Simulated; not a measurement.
Trial structure: [Si(OH)4]+, reference geometry (rough parent molecule geometry).

```xyz
9

O      0.7073     1.1927    -0.8467
Si     0.0000     0.0000     0.0000
O     -1.0380     0.7117     1.0274
O     -0.6744    -1.0036    -1.0852
O      1.0051    -0.9008     0.9044
H      0.9875     1.9751    -0.3813
H     -1.4025     0.1914     1.7372
H     -1.1433    -0.6254    -1.8230
H      1.5583    -1.5411     0.4670
```
Charge +1, spin multiplicity 2.

Where does a relaxation with PBE0/def2-TZVP, unrestricted take it?

After 17 energy evaluations the energy has fallen by 14.6 kcal/mol and the intended bonds are there, in a shape that is four-coordinate with largest angles of 124° and 112°. The end point (C2): minimum.

Final distances Si2–O1 1.578 Å, Si2–O3 1.678 Å, Si2–O4 1.678 Å, Si2–O5 1.578 Å; angles at Si2 84, 109, 109, 112, 112, 124°.

At the end point <S²> = 0.76. Bonds are judged by distance (1.2 times the sum of covalent radii, 1.32 for bridging hydrogen, 1.5 where pieces are held stiffly; atoms across a flat four-ring of two O, N, S or halogen bridges, and doubly bridged s-block atoms, are not joined).
